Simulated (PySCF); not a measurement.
NICS in one family of compounds.

NICS is the negative of the GIAO shielding at a point without a nucleus: at the ring centre (0) and 1 Å above and below it (1); zz is the component along the ring normal. Level: GIAO PBE/pcSseg-1 (PySCF, non-relativistic, gas phase) on the PBE0-D3(BJ)/def2-SVP geometries, one conformer each. Atom numbers follow the mapped SMILES.

Question: Order these rings by mean NICS(1)zz, lowest (most negative) first (ppm).
A. ring C2–C3–C4–C5–C6–C7 in `[Cl:1][c:2]1[cH:3][cH:4][cH:5][c:6]2[c:7]1[CH:8]=[CH:9][SiH2:10]2`
B. ring C2–C3–C4–C5–C6–C7 in `[NH2:1][c:2]1[cH:3][cH:4][cH:5][c:6]2[c:7]1[CH:8]=[CH:9][SiH2:10]2`
C. ring C2–C3–C4–C5–C6–C7 in `[SH:1][c:2]1[cH:3][cH:4][cH:5][c:6]2[c:7]1[CH:8]=[CH:9][SiH2:10]2`

Answer: A (-22.5), C (-21.1), B (-19.9).

| SMILES | ring | NICS(0) | NICS(1) | NICS(1)zz | HOMA | rms pucker (Å) | ring atoms with four or more neighbours |
| --- | --- | --- | --- | --- | --- | --- | --- |
| Clc1cccc2c1C=C[SiH2]2 | 6-membered carbocycle; formal bonds all aromatic | -7.0 | -9.6 | -22.5 | 0.95 | 0.00 | 0 |
| Sc1cccc2c1C=C[SiH2]2 | 6-membered carbocycle; formal bonds all aromatic | -6.2 | -9.1 | -21.1 | 0.94 | 0.00 | 0 |
| Nc1cccc2c1C=C[SiH2]2 | 6-membered carbocycle; formal bonds all aromatic | -6.2 | -8.7 | -19.9 | 0.92 | 0.00 | 0 |

NICS(0) ties some rings at the printed digit and otherwise keeps the order. The isotropic NICS(1) gives the same order. HOMA uses Krygowski's 1993 parameters. NICS(1) and NICS(1)zz are means over the two faces.

Time and hardware: 3 timed runs behind this (PBE/pcSseg-1 NMR shielding; inputs of 17 to 19 atoms) took 2.6 to 3.5 min of wall time each, on one thread of Intel Xeon at 2.5 GHz. The hosts were shared with other jobs.
